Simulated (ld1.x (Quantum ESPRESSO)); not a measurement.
**lanthanum (La): excitation energies, all-electron against TM**

```json
{"Element": "lanthanum", "Generator": "ld1.x (Quantum ESPRESSO) 7.5", "Type": "norm-conserving Troullier–Martins (Kleinman–Bylander form)", "Functional": "PBE", "Relativity": "fully relativistic", "Frozen core": "[Xe]", "Valence charge": "3", "Reference configuration": "4f0 5d1 6s0 6p0 (charge +2)", "Partial waves": "6p (bound, empty): rc 3.85 bohr; 5d (bound): rc 2.05 bohr; 4f (bound, empty): rc 1.35 bohr; 6s (bound, empty): rc 3.10 bohr", "Local potential": "the s channel", "Core correction": "none"}
```

Open shells are filled in proportion to 2j + 1 (rel_dist='average').

Energies are relative to the spin-unpolarised reference configuration 4f0 5d1 6s0 6p0; without spin polarisation the order of configurations can differ from experiment. Not all tests gave a result: 1 of 7 tests not solved or not reliable. Left out of the table: 4f1 5d0 6s1 6p0 (solver errors, printed error -19.3 eV).

```csv
valence configuration,charge,ΔE all-electron (eV),error AE − PS (meV)
4f0 5d1 6s2 6p0,0,-16.852,+677
4f0 5d1 6s1 6p0,+1,-10.886,+297
4f0 5d1 6s1.5 6p0,+0.5,-14.453,+502
4f0 5d2 6s1 6p0,0,-16.056,+481
4f0 5d1 6s1 6p1,0,-14.482,+522
4f0 5d1.5 6s1.5 6p0,0,-16.503,+565
```

Levels in the configuration 4f0 5d1 6s1 6p1:

```
   level  all-electron (eV)  pseudo (eV)
5d j=3/2             -4.074       -4.064
5d j=5/2             -3.874       -3.879
6s j=1/2             -4.278       -4.562
6p j=1/2             -1.984       -2.136
6p j=3/2             -1.799       -1.927
```

The run behind this took 3 s of wall time on one thread (processor not recorded).
